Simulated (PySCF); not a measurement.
## Frontier orbitals and the lowest excitations

C₅H₅NO₂S.
Numbering: `[N:1]#[C:2][C@@H:3]1[CH2:4][CH:5]=[CH:6][S:7]1(=[O:8])=[O:9]` (hydrogens: H10 on C3; H11, H12 on C4; H13 on C5; H14 on C6)

Method: TDDFT CAM-B3LYP/def2-SVPD, vertical, gas phase, core orbitals frozen in the response in PySCF. Isolated species at its PBE0-D3(BJ)/def2-SVP geometry (one conformer only).

Kohn–Sham orbitals with the atoms that hold most of them (Löwdin shares over 4%, at most four atoms; ? is withheld):

```csv
orbital,ε (eV),atoms
LUMO+2,0.63,"C4 12%, S7 11%, C2 11%, N1 10%"
LUMO+1,0.56,"N1 22%, C2 18%, C3 15%, S7 14%"
LUMO,?,"C5 33%, C6 29%, S7 7%, C4 7%"
HOMO,-10.13,?
HOMO-1,-10.28,?
HOMO-2,-11.06,"O9 43%, O8 27%, S7 7%, N1 5%"
HOMO-3,-11.45,"O9 29%, O8 24%, S7 12%, N1 10%"
```

Which atoms hold the HOMO-1, and with what shares?

O8 (bonded to S) 29%; O9 (bonded to S) 13%; C3 (bonded to 2 C, S and H) 12%; C6 (bonded to C, S and H) 10%. By element: oxygen 42%, carbon 23% or more.

Give the leading atoms of the HOMO.

C6 (bonded to C, S and H) 23%; O9 (bonded to S) 21%; C5 (bonded to 2 C and H) 21%; O8 (bonded to S) 19%. By element: carbon 44% or more, oxygen 40%.

What is the LUMO energy, and the HOMO–LUMO gap?

ε(LUMO) = -0.55 eV; the gap is 9.58 eV (0.3522 hartree).

The HOMO–LUMO gap is 9.58 eV. Where does the response calculation put the lowest singlet, and from which orbitals?

S1 is at 6.24 eV (f = 0.0071), 3.34 eV below the gap, made of HOMO-1→LUMO (68%), HOMO→LUMO (25%). Its leading pair isn't HOMO and LUMO; the energies of that pair differ by 9.72 eV. Without the coupling terms of the response equations the lowest excitation would equal the gap.

Next come S2 at 6.57 eV (f 0.107), HOMO→LUMO (66%), HOMO-1→LUMO (22%); S3 at 7.22 eV (f 0.0088), HOMO-4→LUMO+1 (28%), HOMO-1→LUMO+1 (15%), HOMO-2→LUMO (8%); S4 at 7.33 eV (f 0.0048), HOMO-2→LUMO (72%), HOMO-1→LUMO+1 (15%); S5 at 7.44 eV (f 0.051), HOMO-1→LUMO+1 (28%), HOMO-3→LUMO (20%).

Cost: about 2.3 min of CPU time on one thread; the machine was shared, so the figure is rough.
